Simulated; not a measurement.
Ionisation ladder of barium, from Ba I to Ba XXII. Each ion is in the ground configuration listed by NIST, and IE = E(next ion) - E(this ion). Method: non-relativistic Kohn-Sham, PBE, spin-polarised, spherical densities, point nucleus; open shells are filled with parallel spins first (spin-orbit coupling, left out, can overturn this in heavy ions); relativity is left out, which matters for an element this heavy; computed with a radial shooting solver on a logarithmic mesh with Libxc functionals.

| species | configuration | E (hartree) | IE, Delta-SCF (eV) | -e(HOMO) (eV) | HOMO | <r> HOMO (bohr) | IE, NIST (eV) | kind | error (eV) |
|---|---|---|---|---|---|---|---|---|---|
| Ba I | [Xe] 6s2 | -7885.7312 | 5.043 | 3.134 | 6s | 4.95 | 5.212 | exp. | -0.168 |
| Ba II | [Xe] 6s1 | -7885.5458 | 9.794 | 7.610 | 6s up | 4.45 | 10.004 | exp. | -0.210 |
| Ba III | [Xe] | -7885.1859 | 36.069 | 30.771 | 5p | 1.91 | 35.844 | exp. | +0.225 |
| Ba IV | [Kr] 4d10 5s2 5p5 | -7883.8604 | 46.943 | 41.443 | 5p down | 1.85 | 47.0 | semi-emp. | -0.057 |
| Ba V | [Kr] 4d10 5s2 5p4 | -7882.1352 | 58.130 | 52.494 | 5p down | 1.80 | 58 | theory | +0.130 |
| Ba VI | [Kr] 4d10 5s2 5p3 | -7879.9990 | 73.277 | 67.124 | 5p up | 1.74 | 71 | theory | +2.277 |
| Ba VII | [Kr] 4d10 5s2 5p2 | -7877.3061 | 85.742 | 79.475 | 5p up | 1.70 | 86 | theory | -0.258 |
| Ba VIII | [Kr] 4d10 5s2 5p1 | -7874.1552 | 98.354 | 92.032 | 5p up | 1.66 | 101 | theory | -2.646 |
| Ba IX | [Kr] 4d10 5s2 | -7870.5407 | 127.07 | 120.15 | 5s | 1.52 | 131 | semi-emp. | -3.4 |
| Ba X | [Kr] 4d10 5s1 | -7865.8709 | 142.71 | 135.58 | 5s up | 1.49 | 146.5 | semi-emp. | -3.8 |
| Ba XI | [Kr] 4d10 | -7860.6264 | 244.63 | 231.22 | 4d | 0.774 | 241 | theory | +3.6 |
| Ba XII | [Kr] 4d9 | -7851.6363 | 271.91 | 258.16 | 4d down | 0.761 | 267 | theory | +4.8 |
| Ba XIII | [Kr] 4d8 | -7841.6439 | 299.80 | 285.75 | 4d down | 0.749 | 296 | theory | +3.8 |
| Ba XIV | [Kr] 4d7 | -7830.6264 | 328.27 | 313.95 | 4d down | 0.737 | 325 | theory | +3.3 |
| Ba XV | [Kr] 4d6 | -7818.5626 | 357.25 | 342.68 | 4d down | 0.726 | 354 | theory | +3.2 |
| Ba XVI | [Kr] 4d5 | -7805.4339 | 395.06 | 379.76 | 4d up | 0.713 | 390 | theory | +5.1 |
| Ba XVII | [Kr] 4d4 | -7790.9159 | 426.03 | 410.45 | 4d up | 0.703 | 422 | theory | +4.0 |
| Ba XVIII | [Kr] 4d3 | -7775.2595 | 457.55 | 441.70 | 4d up | 0.693 | 455 | theory | +2.6 |
| Ba XIX | [Kr] 4d2 | -7758.4448 | 489.57 | 473.48 | 4d up | 0.684 | 488 | theory | +1.6 |
| Ba XX | [Kr] 4d1 | -7740.4535 | 522.03 | 505.73 | 4d up | 0.675 | 520 | theory | +2.0 |
| Ba XXI | [Kr] | -7721.2692 | 644.81 | 628.18 | 4p | 0.655 | 646 | theory | -1.2 |
| Ba XXII | [Ar] 3d10 4s2 4p5 | -7697.5728 | 678.05 | 661.45 | 4p down | 0.649 | 679 | theory | -0.9 |

Reference values: NIST Atomic Spectra Database (exp. = measured, semi-emp. = semi-empirical, theory = theoretical value adopted there). Errors are taken from the NIST values before rounding. The ionisation energy per charge of the ion left behind rises most, in proportion, at Ba III ([Xe]), from 4.897 to 12.023 eV. Against the entries that are not theoretical the mean signed error is -1.7 % and the largest -3.2 %. Relativity is left out here, which matters for elements this heavy. Open shells are spherical and high-spin; term and fine-structure splittings are not resolved.

Timing: 23 timed runs behind this took 0.14 to 0.23 s of wall time each (median 0.18 s), on one thread (processor not recorded).
